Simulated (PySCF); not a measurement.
A PySCF script (with the pyscf-properties extension) for the NMR shieldings of `OCP1C[C@@H]([SiH3])[C@@H]1[SiH3]`, C$_{4}$H$_{13}$OPSi$_{2}$, on a PBE0-D3(BJ)/def2-SVP geometry:

```python
import basis_set_exchange as bse
import numpy as np
from pyscf import gto, dft
from pyscf.prop import nmr

atoms = """
O     2.332391   -0.746746    1.860169
C     1.609612   -1.440109    0.883631
P     1.462909   -0.430155   -0.686244
C    -0.135845   -1.147746   -1.367572
C    -0.969620    0.026215   -0.788247
Si   -2.377898   -0.460017    0.372067
C     0.181680    0.822151   -0.098142
Si    0.452395    2.577300   -0.716844
H     3.215990   -0.571871    1.514872
H     0.610170   -1.639665    1.301998
H     2.058432   -2.420421    0.621013
H    -0.371856   -2.146201   -0.962996
H    -0.157946   -1.222525   -2.464127
H    -1.431317    0.609587   -1.605159
H    -3.420813   -1.243931   -0.360855
H    -3.000529    0.763103    0.965619
H    -1.839908   -1.308416    1.481723
H     0.150136    0.838076    1.005957
H     1.675952    3.168386   -0.093835
H    -0.728994    3.438385   -0.392002
H     0.619430    2.559300   -2.204187
"""
names = dict.fromkeys(["O", "C", "P", "Si", "H"], "pcSseg-1")
basis = {el: gto.basis.parse(bse.get_basis(n, elements=[el], fmt="nwchem")) for el, n in names.items()}
mol = gto.M(atom=atoms, basis=basis, charge=0, verbose=0)
mf = dft.RKS(mol, xc="HYB_GGA_XC_WB97X_D")
mf.grids.level = 2
mf.grids.alignment = dft.numint.BLKSIZE   # the property module wants whole blocks of grid points
mf.conv_tol = 1e-9
mf.kernel()

calc = nmr.RKS(mf)   # GIAO
C = mf.mo_coeff
Co = C[:, mf.mo_occ > 0]
resp = mf.gen_response(singlet=True, hermi=2)
def vind(x):   # induced exchange potential for any number of trial vectors
    d = np.einsum("pi,xij,qj->xpq", C, 2 * x.reshape(-1, C.shape[1], Co.shape[1]), Co, optimize=True)
    return np.einsum("xpq,pi,qj->xij", resp(d - d.transpose(0, 2, 1)), C, Co, optimize=True).ravel()
mo1, _ = nmr.rhf.solve_mo1(calc, with_cphf=vind)
sigma = calc.kernel(mo1)
for i, s in enumerate(sigma):   # ppm
    w = np.linalg.eigvalsh((s + s.T) / 2)
    print("%2d %-2s iso %8.1f  s11 %8.1f  s22 %8.1f  s33 %8.1f" % (i, mol.atom_pure_symbol(i), w.mean(), *w))
```

**Question.** What does it print?

**Answer.** 
```
 0 O  iso    315.0  s11    254.3  s22    303.8  s33    387.0
 1 C  iso    113.6  s11     82.3  s22    108.6  s33    149.9
 2 P  iso    318.6  s11    213.5  s22    342.5  s33    399.8
 3 C  iso    169.1  s11    152.5  s22    171.1  s33    183.6
 4 C  iso    164.9  s11    132.5  s22    169.3  s33    193.0
 5 Si iso    406.1  s11    361.7  s22    390.0  s33    466.6
 6 C  iso    174.8  s11    153.8  s22    176.3  s33    194.3
 7 Si iso    411.2  s11    378.5  s22    389.4  s33    465.8
 8 H  iso     31.8  s11     23.0  s22     28.6  s33     43.9
 9 H  iso     27.0  s11     22.9  s22     27.1  s33     31.0
10 H  iso     27.1  s11     22.9  s22     27.1  s33     31.3
11 H  iso     30.3  s11     27.6  s22     28.1  s33     35.1
12 H  iso     29.4  s11     25.9  s22     26.7  s33     35.7
13 H  iso     29.1  s11     26.2  s22     28.0  s33     33.0
14 H  iso     27.4  s11     23.9  s22     25.0  s33     33.4
15 H  iso     27.4  s11     23.8  s22     25.7  s33     32.8
16 H  iso     27.3  s11     23.5  s22     27.6  s33     30.7
17 H  iso     30.2  s11     27.5  s22     29.7  s33     33.3
18 H  iso     27.5  s11     23.8  s22     25.6  s33     33.1
19 H  iso     27.4  s11     23.6  s22     25.7  s33     32.9
20 H  iso     27.3  s11     24.1  s22     26.1  s33     31.7
```

These numbers come from an equivalent density-fitted implementation of the same equations, which agrees with the script to about 0.01 ppm for H and up to a few tenths of a ppm for heavy atoms, so last digits may differ.

Size and cost of the density-fitted run: 222 basis functions, 40 s wall time on 1 thread of an AMD EPYC 9R14, shared host; peak memory 1.3 GiB.
